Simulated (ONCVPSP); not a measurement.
# Pseudopotential generation for nobelium: ONCV, PBE, scalar-relativistic.

Input for ONCVPSP 4.0.1:

```
# ATOM AND REFERENCE CONFIGURATION
# atsym  z   nc   nv     iexc    psfile
  No 102.00   12    5        4      upf
#
#   n    l    f
    1    0    2.00
    2    0    2.00
    2    1    6.00
    3    0    2.00
    3    1    6.00
    3    2   10.00
    4    0    2.00
    4    1    6.00
    4    2   10.00
    4    3   14.00
    5    0    2.00
    5    1    6.00
    5    2   10.00
    5    3   14.00
    6    0    2.00
    6    1    6.00
    7    0    1.00
#
# PSEUDOPOTENTIAL AND OPTIMIZATION
# lmax
    3
#
#   l,   rc,      ep,       ncon, nbas, qcut
    0    1.95    0.00    3    6    6.40
    1    1.90    0.00    3    8    6.40
    2    0.85    0.00    3    7   10.40
    3    1.35    0.00    5   10   10.80
#
# LOCAL POTENTIAL
# lloc, lpopt,  rc(5),   dvloc0
    4    5    0.70    1.00
#
# VANDERBILT-KLEINMAN-BYLANDER PROJECTORs
# l, nproj, debl
    0    2    0.30
    1    1    2.80
    2    1    2.60
    3    2    2.90
#
# MODEL CORE CHARGE
# icmod, fcfact, rcfact
    3    2.25    1.60
#
# LOG DERIVATIVE ANALYSIS
# epsh1, epsh2, depsh
   -7.00    5.00    0.04
#
# OUTPUT GRID
# rlmax, drl
    6.00    0.01
#
# TEST CONFIGURATIONS
# ncnf
    4
# nvcnf
#   n    l    f
    5
    5    2   10.00
    5    3   14.00
    6    0    2.00
    6    1    6.00
    7    0    2.00
#
    5
    5    2   10.00
    5    3   14.00
    6    0    2.00
    6    1    6.00
    7    0    0.00
#
    5
    5    2   10.00
    5    3   13.00
    6    0    2.00
    6    1    6.00
    7    0    0.00
#
    6
    5    2   10.00
    5    3   14.00
    6    0    2.00
    6    1    6.00
    7    0    1.50
    6    2    0.50
#
```

Command:

```bash
oncvpsp.x < No.dat > No.out
```

Output (shortened: citation, most of the input echo, consistency checks and plot data are left out):

```
ONCVPSP  (Optimized Norm-Conservinng Vanderbilt PSeudopotential)
scalar-relativistic version 4.0.1

#   n    l    f        energy (Ha)
    1    0    2.00    -5.5301218E+03
    2    0    2.00    -1.0775578E+03
    2    1    6.00    -8.5479704E+02
    3    0    2.00    -2.8072107E+02
    3    1    6.00    -2.2039500E+02
    3    2   10.00    -1.7690248E+02
    4    0    2.00    -7.5704787E+01
    4    1    6.00    -5.6127806E+01
    4    2   10.00    -3.9550128E+01
    4    3   14.00    -2.3001824E+01
    5    0    2.00    -1.7670265E+01
    5    1    6.00    -1.1367925E+01
    5    2   10.00    -5.6415840E+00
    5    3   14.00    -4.7051223E-01
    6    0    2.00    -2.6118785E+00
    6    1    6.00    -1.1997085E+00
    7    0    1.00    -3.5988176E-01

Reference configufation results
  iterations    36
  all-electron total energy (Ha)   -3.65922364D+04

Begin loop to  construct optimized pseudo wave functions
and semi-local pseudopoentials for all angular momenta

Calculating optimized projector #   1

 for l=   0

    Fraction of norm inside rc  0.957981
    Optimizing pswf for qcut=   6.40 a_B^-1,  ecut=  20.48 Ha
    Residual kinetic energy error=  4.52D-06 Ha

    Energy error per electron        Cutoff
         Ha          eV             Ha
         0.01000     0.27211       10.75
         0.00100     0.02721       14.18
         0.00010     0.00272       16.75
         0.00001     0.00027       19.80

Calculating optimized projector #   2

 for l=   0

    Fraction of norm inside rc  0.070348
    Optimizing pswf for qcut=   6.40 a_B^-1,  ecut=  20.48 Ha
    Residual kinetic energy error=  1.77D-06 Ha

    Energy error per electron        Cutoff
         Ha          eV             Ha
         0.01000     0.27211        8.39
         0.00100     0.02721       13.13
         0.00010     0.00272       16.26
         0.00001     0.00027       18.94

Calculating optimized projector #   1

 for l=   1

    Fraction of norm inside rc  0.772781
    Optimizing pswf for qcut=   6.40 a_B^-1,  ecut=  20.49 Ha
    Residual kinetic energy error=  6.15D-06 Ha

    Energy error per electron        Cutoff
         Ha          eV             Ha
         0.01000     0.27211        8.06
         0.00100     0.02721       14.06
         0.00010     0.00272       17.16
         0.00001     0.00027       20.24

Calculating optimized projector #   1

 for l=   2

    Fraction of norm inside rc  0.735752
    Optimizing pswf for qcut=  10.42 a_B^-1,  ecut=  54.30 Ha
    Residual kinetic energy error=  4.64D-03 Ha

    Energy error per electron        Cutoff
         Ha          eV             Ha
         0.01000     0.27211       51.39
         0.00100     0.02721       79.50
         0.00010     0.00272      187.14
         0.00001     0.00027      246.10

   Wellstate for l =  3  n =  7
     eigenvalue =   2.4295
     asymptotic potential =   2.9295
     half-point radius =  3.2795

Calculating optimized projector #   1

 for l=   3

    Fraction of norm inside rc  0.785439
    Optimizing pswf for qcut=  10.79 a_B^-1,  ecut=  58.24 Ha
    Residual kinetic energy error=  1.26D-03 Ha

    Energy error per electron        Cutoff
         Ha          eV             Ha
         0.01000     0.27211       50.82
         0.00100     0.02721       60.18
         0.00010     0.00272      210.00
         0.00001     0.00027      239.06

Calculating optimized projector #   2

 for l=   3

    Fraction of norm inside rc  0.053692
    Optimizing pswf for qcut=  10.79 a_B^-1,  ecut=  58.24 Ha
    Residual kinetic energy error=  7.04D-04 Ha

    Energy error per electron        Cutoff
         Ha          eV             Ha
         0.01000     0.27211       47.13
         0.00100     0.02721       56.92
         0.00010     0.00272       90.58
         0.00001     0.00027      242.45

Construct Vanderbilt / Kleinmman-Bylander projectors

B matrix Hermiticity error, ll=   0
   1   2    3.0966E-04

  Orthonormal projector coefficients  3.1253E+01  1.7514E+00

B matrix Hermiticity error, ll=   3
   1   2   -5.9584E-04

  Orthonormal projector coefficients  2.7822E+01 -7.1010E+00

Model core correction analysis
  based on d2Exc/dn_idn_j

d2excae - all-electron derivatives

   -2.538585D-02   -1.624511D-02   -7.942655D-03   -3.616724D-03
   -6.360586D-04
   -1.624515D-02   -1.547788D-02   -1.419181D-02   -1.007862D-02
   -2.107563D-03
   -7.942599D-03   -1.419171D-02   -2.133666D-02   -1.642676D-02
   -1.553621D-03
   -3.616699D-03   -1.007848D-02   -1.642669D-02   -1.965688D-02
   -5.002102D-03
   -6.360577D-04   -2.107217D-03   -1.553102D-03   -4.999941D-03
   -3.366962D-02

d2excps - pseudofunction derivatives with no core correction

   -3.718396D-02   -2.002551D-02   -1.451131D-02   -5.265117D-03
   -1.195256D-03
   -2.002564D-02   -1.858482D-02   -1.635760D-02   -1.158951D-02
   -2.249735D-03
   -1.451148D-02   -1.635757D-02   -1.818658D-02   -1.527719D-02
   -1.402293D-03
   -5.265127D-03   -1.158939D-02   -1.527709D-02   -1.894547D-02
   -4.990233D-03
   -1.195269D-03   -2.249390D-03   -1.401786D-03   -4.988071D-03
   -3.365855D-02

rms 2nd derivative error    3.446131E-03

rmatch, rhocmatch    0.5707   84.4307

Teter function model core charge with specified parameters

d2excps - pseudofunction derivatives with core correction

   -2.721248D-02   -1.653701D-02   -1.165842D-02   -4.711961D-03
   -9.189144D-04
   -1.653703D-02   -1.681622D-02   -1.529795D-02   -1.129813D-02
   -2.149021D-03
   -1.165842D-02   -1.529790D-02   -1.741206D-02   -1.506129D-02
   -1.328471D-03
   -4.711950D-03   -1.129801D-02   -1.506119D-02   -1.887880D-02
   -4.970899D-03
   -9.189156D-04   -2.148675D-03   -1.327948D-03   -4.968736D-03
   -3.365073D-02

rms 2nd derivative error    1.558682E-03

Pseudoatom total energy -521.276716

Diagnostic tests using Vanderbilt-Kleinman-Bylander pseudopotentials
  1 or more projectors used as specified by nproj input data

   l    rcore       rmatch      e in        delta e   norm test  slope test

   0   1.9571146   2.0165369  -2.6118785   0.0000027   1.0001958   1.0001856
   0   1.9571146   2.0165369  -0.3598818   0.0000042   1.0000516   1.0000335

   1   1.9108401   1.9688573  -1.1997085  -0.0000045   0.9999965   1.0000067

   2   0.8521125   0.8779845  -5.6415840  -0.0001685   0.9999819   1.0000753

   3   1.3506458   1.3916543  -0.4705122  -0.0000075   1.0002857   1.0002761
   3   1.3506458   1.3916543   2.4294878   0.0000683   1.0006010   1.0006010

 Testing for bound ghosts
   n   l    E NL Schr. Eq   E Basis Diag.   E Cutoff

       0                      -34.238009     33.70  WARNING - GHOST(-)
   1   0       -2.611876       -2.611605     33.70
   2   0       -0.359878       -0.331947     33.70

       1                      -21.952997     61.05  WARNING - GHOST(-)
   2   1       -1.199713       -1.199665     61.05

   3   2       -5.641752       -5.641582    254.51

   4   3       -0.470520       -0.468645    335.02

 Testing for highly-localized positive-energy ghosts
       l    <radius>/rc     E Basis Diag.   E Cutoff

       0        0.264648        0.818064     33.70  WARNING - GHOST(+)

       3        0.446011       50.243352    335.02  WARNING - GHOST(+)

Test configuration 0

   n   l     f        eae           eps        diff
   1   0  2.0000-5530.12175616
   2   0  2.0000-1077.55776377
   2   1  6.0000 -854.79703823
   3   0  2.0000 -280.72106805
   3   1  6.0000 -220.39499648
   3   2 10.0000 -176.90248328
   4   0  2.0000  -75.70478705
   4   1  6.0000  -56.12780583
   4   2 10.0000  -39.55012795
   4   3 14.0000  -23.00182393
   5   0  2.0000  -17.67026527
   5   1  6.0000  -11.36792549
   5   2 10.0000   -5.64158403   -5.64175248   -1.68D-04
   5   3 14.0000   -0.47051223   -0.47051973   -7.50D-06
   6   0  2.0000   -2.61187850   -2.61187578    2.71D-06
   6   1  6.0000   -1.19970850   -1.19971303   -4.53D-06
   7   0  1.0000   -0.35988176   -0.35987759    4.18D-06

    Total energies and differences
      AE_ref= -3.65922364D+04  AE_tst= -3.65922364D+04  dif=  0.00D+00
      PS_ref= -5.21276716D+02  PS_tst= -5.21276716D+02  dif=  1.14D-13
      PSP excitation error= -1.14D-13

Test configuration 1

   n   l     f        eae           eps        diff
   1   0  2.0000-5529.86323149
   2   0  2.0000-1077.30011503
   2   1  6.0000 -854.53939301
   3   0  2.0000 -280.46416750
   3   1  6.0000 -220.13810519
   3   2 10.0000 -176.64557692
   4   0  2.0000  -75.44778052
   4   1  6.0000  -55.87078147
   4   2 10.0000  -39.29311161
   4   3 14.0000  -22.74488631
   5   0  2.0000  -17.41314830
   5   1  6.0000  -11.11061221
   5   2 10.0000   -5.38395006   -5.38350720    4.43D-04
   5   3 14.0000   -0.21236513   -0.21219266    1.72D-04
   6   0  2.0000   -2.35220913   -2.35237081   -1.62D-04
   6   1  6.0000   -0.94089508   -0.94103837   -1.43D-04
   7   0  2.0000   -0.15169702   -0.15170189   -4.87D-06

    Total energies and differences
      AE_ref= -3.65922364D+04  AE_tst= -3.65924894D+04  dif= -2.53D-01
      PS_ref= -5.21276716D+02  PS_tst= -5.21529759D+02  dif= -2.53D-01
      PSP excitation error=  3.19D-05

Test configuration 2

   n   l     f        eae           eps        diff
   1   0  2.0000-5530.42172799
   2   0  2.0000-1077.85625283
   2   1  6.0000 -855.09551677
   3   0  2.0000 -281.01832212
   3   1  6.0000 -220.69223384
   3   2 10.0000 -177.19974518
   4   0  2.0000  -76.00220232
   4   1  6.0000  -56.42524550
   4   2 10.0000  -39.84755213
   4   3 14.0000  -23.29912068
   5   0  2.0000  -17.96781365
   5   1  6.0000  -11.66576338
   5   2 10.0000   -5.93987723   -5.94112318   -1.25D-03
   5   3 14.0000   -0.76909210   -0.76938881   -2.97D-04
   6   0  2.0000   -2.91265190   -2.91242591    2.26D-04
   6   1  6.0000   -1.49770612   -1.49743047    2.76D-04

    Total energies and differences
      AE_ref= -3.65922364D+04  AE_tst= -3.65917609D+04  dif=  4.76D-01
      PS_ref= -5.21276716D+02  PS_tst= -5.20800836D+02  dif=  4.76D-01
      PSP excitation error= -3.38D-04

Test configuration 3

   n   l     f        eae           eps        diff
   1   0  2.0000-5531.03382061
   2   0  2.0000-1078.47752165
   2   1  6.0000 -855.71653521
   3   0  2.0000 -281.64908262
   3   1  6.0000 -221.32306283
   3   2 10.0000 -177.83035937
   4   0  2.0000  -76.63169731
   4   1  6.0000  -57.05436266
   4   2 10.0000  -40.47668652
   4   3 14.0000  -23.92928669
   5   0  2.0000  -18.59457532
   5   1  6.0000  -12.28864658
   5   2 10.0000   -6.55530777   -6.54844508    6.86D-03
   5   3 13.0000   -1.34801453   -1.34209353    5.92D-03
   6   0  2.0000   -3.47082994   -3.47216715   -1.34D-03
   6   1  6.0000   -2.00726702   -2.00680298    4.64D-04

    Total energies and differences
      AE_ref= -3.65922364D+04  AE_tst= -3.65907057D+04  dif=  1.53D+00
      PS_ref= -5.21276716D+02  PS_tst= -5.19749770D+02  dif=  1.53D+00
      PSP excitation error=  3.74D-03

Test configuration 4

psatom: WARNING lschvkbb convergence error n,l,iter=   2   1  53
ea(ii),et,emin,emax -9.483628E-01 -9.479785E-01 -9.479785E-01 -9.479514E-01
run_config: WARNING for fully non-local PS atom, stg. 2
 WARNING no output for configuration 5
```

Note: ghosts flagged at negative energy: s at -931.7 eV, p at -597.4 eV; GHOST(+) flagged for s at 22.3 eV. A true bound ghost makes a file unfit for plane-wave use.

The run took about 7.4 s on one core of a shared server CPU.
